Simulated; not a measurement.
# Nudged elastic band run: Cl$_{4}$H$_{2}$Si

The input (input.yaml):

```yaml
crystal:
  periodic: [false, false, false]
  atoms:
    - { symbol: Si, position_ang: [0.364089, 0.0, -0.283119] }
    - { symbol: H, position_ang: [0.326618, 0.0, 1.203907] }
    - { symbol: Cl, position_ang: [2.334262, 0.0, -0.899333] }
    - { symbol: Cl, position_ang: [-0.561284, 1.683634, -1.024464] }
    - { symbol: Cl, position_ang: [-0.561284, -1.683635, -1.024463] }
    - { symbol: Cl, position_ang: [-2.825005, 1.0e-06, 1.572858] }
    - { symbol: H, position_ang: [-2.335296, -1.0e-06, 2.774514] }
basis:
  gaussian: { orbitals: def2-SVP }
hamiltonian:
  xc: pbe
  dispersion: d4
neb:
  order_check: false
  images: 8
  f_tol: 0.05
  max_iterations: 60
  climbing: false
  final_atoms:
    - { symbol: Si, position_ang: [-0.44003747, -1.943e-05, -0.89378645] }
    - { symbol: H, position_ang: [-0.491884, 3.291e-05, 3.00714307] }
    - { symbol: Cl, position_ang: [1.19404492, -3.398e-05, 0.34891255] }
    - { symbol: Cl, position_ang: [-0.40057219, 1.67514339, -2.07593483] }
    - { symbol: Cl, position_ang: [-0.40053916, -1.67512461, -2.07601475] }
    - { symbol: Cl, position_ang: [-2.15239494, -6.35e-05, 0.23696526] }
    - { symbol: H, position_ang: [-0.56651717, 6.423e-05, 3.77261516] }
  initial_path:
    images:
      - { positions_ang: [[0.364089, 0.0, -0.283119], [0.326618, 0.0, 1.203907], [2.334262, 0.0, -0.899333], [-0.561284, 1.683634, -1.024464], [-0.561284, -1.683635, -1.024463], [-2.825005, 1.0e-06, 1.572858], [-2.335296, -1.0e-06, 2.774514]] }
      - { positions_ang: [[0.28561851, -4.0e-08, -0.21665375], [0.24283351, 0.0, 1.34191287], [2.26941965, -6.0e-08, -0.83832524], [-0.65157556, 1.6957375, -0.95834753], [-0.65157557, -1.69573839, -0.95834667], [-2.71271199, 7.6e-07, 1.37967369], [-2.03990855, -7.7e-07, 2.56998663]] }
      - { positions_ang: [[0.20714802, -8.0e-08, -0.1501885], [0.15904902, 0.0, 1.47991875], [2.20457731, -1.2e-07, -0.77731747], [-0.74186712, 1.707841, -0.89223106], [-0.74186714, -1.70784177, -0.89223035], [-2.60041899, 5.2e-07, 1.18648938], [-1.7445211, -5.5e-07, 2.36545926]] }
      - { positions_ang: [[0.12867753, -1.2e-07, -0.08372325], [0.07526452, 0.0, 1.61792462], [2.13973496, -1.8e-07, -0.71630971], [-0.83215868, 1.71994451, -0.82611459], [-0.83215872, -1.71994516, -0.82611402], [-2.48812598, 2.8e-07, 0.99330507], [-1.44913365, -3.2e-07, 2.16093188]] }
      - { positions_ang: [[0.05020704, -1.6e-07, -0.01725801], [-0.00851997, 0.0, 1.7559305], [2.07489262, -2.5e-07, -0.65530195], [-0.92245024, 1.73204801, -0.75999812], [-0.92245029, -1.73204855, -0.7599977], [-2.37583297, 4.0e-08, 0.80012076], [-1.15374619, -9.0e-08, 1.95640451]] }
      - { positions_ang: [[-0.03914034, -2.32e-06, -0.08510994], [-0.09946463, 3.66e-06, 1.95629006], [1.94820183, -4.02e-06, -0.516608], [-0.90459338, 1.73110461, -0.87682821], [-0.90458975, -1.73110295, -0.87683678], [-2.30109852, -7.13e-06, 0.65168823], [-0.95721521, 7.15e-06, 2.06730464]] }
      - { positions_ang: [[-0.13936462, -6.6e-06, -0.28727907], [-0.19756948, 1.097e-05, 2.21900331], [1.7596626, -1.151e-05, -0.30022786], [-0.77858808, 1.7171143, -1.17660487], [-0.7785771, -1.71710837, -1.17663127], [-2.26392263, -2.122e-05, 0.54800749], [-0.8595407, 2.142e-05, 2.49363227]] }
      - { positions_ang: [[-0.2395889, -1.088e-05, -0.4894482], [-0.29567432, 1.828e-05, 2.48171657], [1.57112338, -1.9e-05, -0.08384773], [-0.65258278, 1.703124, -1.47638152], [-0.65256445, -1.70311378, -1.47642577], [-2.22674673, -3.531e-05, 0.44432675], [-0.76186619, 3.569e-05, 2.9199599]] }
      - { positions_ang: [[-0.33981319, -1.515e-05, -0.69161732], [-0.39377916, 2.56e-05, 2.74442982], [1.38258415, -2.649e-05, 0.13253241], [-0.52657749, 1.68913369, -1.77615818], [-0.5265518, -1.6891192, -1.77622026], [-2.18957084, -4.941e-05, 0.340646], [-0.66419168, 4.996e-05, 3.34628753]] }
      - { positions_ang: [[-0.44003747, -1.943e-05, -0.89378645], [-0.491884, 3.291e-05, 3.00714307], [1.19404492, -3.398e-05, 0.34891255], [-0.40057219, 1.67514339, -2.07593483], [-0.40053916, -1.67512461, -2.07601475], [-2.15239494, -6.35e-05, 0.23696526], [-0.56651717, 6.423e-05, 3.77261516]] }
```

Run as:

```bash
$ dft run input.yaml --threads 2 --pin off --max-ram 3072MiB --backend cpu --events-out ev --progress --plain --runs-dir out
```

Output, in part (warnings, iteration lines, the closing report on the highest movable image, with atoms numbered from 0):

```
NEB end point (image 0): max|allowed force component| = 2.084e-2 eV/Å (the criterion of neb.relax_end_points is 1.000e-2)
NEB end point (image 9): max|allowed force component| = 1.274e-2 eV/Å (the criterion of neb.relax_end_points is 1.000e-2)
NEB iter   1: max|band force component| = 7.327e0 eV/Å  barrier→ = 3.3228 eV  barrier← = 4.0206 eV  Δτ_max = 0.2000 Å  (268 SCF iters)
NEB iter   2: max|band force component| = 2.687e0 eV/Å  barrier→ = 2.0262 eV  barrier← = 2.7241 eV  Δτ_max = 0.2000 Å  (244 SCF iters)
NEB iter   3: max|band force component| = 1.299e0 eV/Å  barrier→ = 1.5148 eV  barrier← = 2.2126 eV  Δτ_max = 0.2000 Å  (221 SCF iters)
NEB iter   4: max|band force component| = 1.319e0 eV/Å  barrier→ = 1.5882 eV  barrier← = 2.2861 eV  Δτ_max = 0.1993 Å  (227 SCF iters)
NEB iter   5: max|band force component| = 2.104e0 eV/Å  barrier→ = 1.7305 eV  barrier← = 2.4284 eV  Δτ_max = 0.0981 Å  (206 SCF iters)
NEB iter   6: max|band force component| = 1.045e0 eV/Å  barrier→ = 1.5634 eV  barrier← = 2.2612 eV  Δτ_max = 0.1955 Å  (206 SCF iters)
NEB iter   7: max|band force component| = 1.452e0 eV/Å  barrier→ = 1.4468 eV  barrier← = 2.1446 eV  Δτ_max = 0.0998 Å  (208 SCF iters)
NEB iter   8: max|band force component| = 3.878e-1 eV/Å  barrier→ = 1.3367 eV  barrier← = 2.0345 eV  Δτ_max = 0.0895 Å  (210 SCF iters)
NEB iter   9: max|band force component| = 2.119e-1 eV/Å  barrier→ = 1.3635 eV  barrier← = 2.0613 eV  Δτ_max = 0.0535 Å  (199 SCF iters)
NEB iter  10: max|band force component| = 5.178e-1 eV/Å  barrier→ = 1.3399 eV  barrier← = 2.0377 eV  Δτ_max = 0.0259 Å  (187 SCF iters)
NEB iter  11: max|band force component| = 1.082e-1 eV/Å  barrier→ = 1.3449 eV  barrier← = 2.0427 eV  Δτ_max = 0.0520 Å  (191 SCF iters)
NEB iter  12: max|band force component| = 1.188e-1 eV/Å  barrier→ = 1.3533 eV  barrier← = 2.0511 eV  Δτ_max = 0.0261 Å  (188 SCF iters)
NEB iter  13: max|band force component| = 4.999e-2 eV/Å  barrier→ = 1.3494 eV  barrier← = 2.0472 eV  Δτ_max = 0.0000 Å  (360 SCF iters)
Total energy: -57960.79856793 eV, -2130.0200601311 hartree
Atom 0 at    -0.411801    -0.000002    -0.058500 Å, force    -0.439862    -0.000002    -0.124013 eV/Å
Atom 1 at     0.121097     0.000008     1.655960 Å, force     0.123116     0.000003     0.378856 eV/Å
Atom 2 at     1.720243    -0.000004    -0.174195 Å, force    -0.356582    -0.000001     0.239644 eV/Å
Atom 3 at    -0.761922     1.817831    -0.953536 Å, force    -0.019095     0.069317    -0.181191 eV/Å
Atom 4 at    -0.761922    -1.817831    -0.953546 Å, force    -0.019093    -0.069319    -0.181195 eV/Å
Atom 5 at    -2.435397    -0.000008     1.038306 Å, force     0.109939    -0.000002    -0.364819 eV/Å
Atom 6 at    -0.728198     0.000005     1.765412 Å, force     0.601577     0.000004     0.232718 eV/Å
Dipole moment:     0.129701     0.000002     0.210626 e Å
```

The run converged. No image climbed, so the highest image needn't sit at the top of the path. The orbitals stay closed-shell, which can raise the energy where a bond breaks towards radicals; this wasn't checked here.

Final band (atoms are numbered from 1 in the order of the input):

```json
{"image": "0", "path coordinate (Å)": "0.00", "energy (eV)": "0.00", "Si1–H2 (Å)": "1.49", "Cl6–H7 (Å)": "1.30", "Si1–Cl6 (Å)": "3.69"}
{"image": "1", "path coordinate (Å)": "0.70", "energy (eV)": "0.02", "Si1–H2 (Å)": "1.49", "Cl6–H7 (Å)": "1.30", "Si1–Cl6 (Å)": "3.68"}
{"image": "2", "path coordinate (Å)": "1.39", "energy (eV)": "0.11", "Si1–H2 (Å)": "1.50", "Cl6–H7 (Å)": "1.31", "Si1–Cl6 (Å)": "3.39"}
{"image": "3", "path coordinate (Å)": "2.09", "energy (eV)": "0.83", "Si1–H2 (Å)": "1.55", "Cl6–H7 (Å)": "1.38", "Si1–Cl6 (Å)": "2.75"}
{"image": "4", "path coordinate (Å)": "2.79", "energy (eV)": "1.35", "Si1–H2 (Å)": "1.80", "Cl6–H7 (Å)": "1.86", "Si1–Cl6 (Å)": "2.30"}
{"image": "5", "path coordinate (Å)": "3.48", "energy (eV)": "0.52", "Si1–H2 (Å)": "2.34", "Cl6–H7 (Å)": "2.19", "Si1–Cl6 (Å)": "2.13"}
{"image": "6", "path coordinate (Å)": "4.18", "energy (eV)": "-0.18", "Si1–H2 (Å)": "2.88", "Cl6–H7 (Å)": "2.37", "Si1–Cl6 (Å)": "2.07"}
{"image": "7", "path coordinate (Å)": "4.88", "energy (eV)": "-0.57", "Si1–H2 (Å)": "3.42", "Cl6–H7 (Å)": "2.64", "Si1–Cl6 (Å)": "2.06"}
{"image": "8", "path coordinate (Å)": "5.58", "energy (eV)": "-0.68", "Si1–H2 (Å)": "3.80", "Cl6–H7 (Å)": "3.22", "Si1–Cl6 (Å)": "2.05"}
{"image": "9", "path coordinate (Å)": "6.28", "energy (eV)": "-0.70", "Si1–H2 (Å)": "3.90", "Cl6–H7 (Å)": "3.88", "Si1–Cl6 (Å)": "2.05"}
```

Time of the run: 2.4 min on 2 threads of Intel(R) Xeon(R) Platinum 8488C (Sapphire Rapids), on a shared host, peak memory 0.17 GiB.
